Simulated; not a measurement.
Reaction (ligand exchange at the Si–O bond): `CO[SiH](F)[SeH]` + NH₃ → `N[SiH](F)[SeH]` + CH₃OH

Program: an electronic-structure code. Geometries: PBE0-D4/def2-TZVP. ΔE: electronic, gas phase. CBS: MP2 limit from def2 TZ/QZ plus the TZ coupled-cluster correction, frozen cores. This one scheme is used for every species. Functionals use def2-TZVPP. For Se outer-core shells are correlated without core-valence functions, which leaves a few kJ/mol of doubt a bond. Scalar relativity is left out up to krypton. Each species was taken in one conformer, which may not be the lowest.

(1) Is it downhill or uphill in electronic energy at CCSD(T)/CBS, and by how much? (An estimate is asked.)

(2) What do these levels give: revPBE-D4, r2SCAN0-D4, r2SCAN0, LC-ωPBE, MP2/def2-SVP, SCS-MP2/def2-TZVPP? (An estimate is asked.)

Largest T1 diagnostic among the species: 0.011.

Answers

(1) The calculation gave: Uphill: ΔE = +45.6 kJ/mol.

(2) The calculation gave: revPBE-D4 41.6, r2SCAN0-D4 44.3, r2SCAN0 43.3, LC-ωPBE 38.3, MP2/def2-SVP 41.5, SCS-MP2/def2-TZVPP 46.7 kJ/mol.

Leaving LDA and LC-ωPBE aside and taking each functional with its dispersion term where it has one, the values, not all of them listed here, spread over 7.0 kJ/mol, from HSE06-D4 to B97M-V. The D4 term adds +3.5 kJ/mol with B3LYP and +2.2 kJ/mol with PBE0; it sums over pairs of atoms, weighted by their polarisabilities, and B3LYP, whose exchange is more repulsive, gets the larger term.

B3LYP here is the variant with VWN-RPA as its local correlation; programs differ in this.

Wall-clock times of runs on species here (4 to 10 atoms): revPBE-D4/def2-TZVPP single point (4 runs), 0.56 to 1.9 s each; LC-wPBE/def2-TZVPP single point (3 runs), 0.75 to 2.5 s each; B97M-V/def2-TZVPP single point (4 runs), 1.2 to 7.5 s each; PBE0-D4/def2-TZVP vibrational analysis (4 runs), 7.5 s to 2 min each. They ran on 2 to 4 threads of AMD EPYC 7R13 or Intel Xeon Platinum 8488C (where recorded). Some hosts were shared with other jobs. The program was a development build.
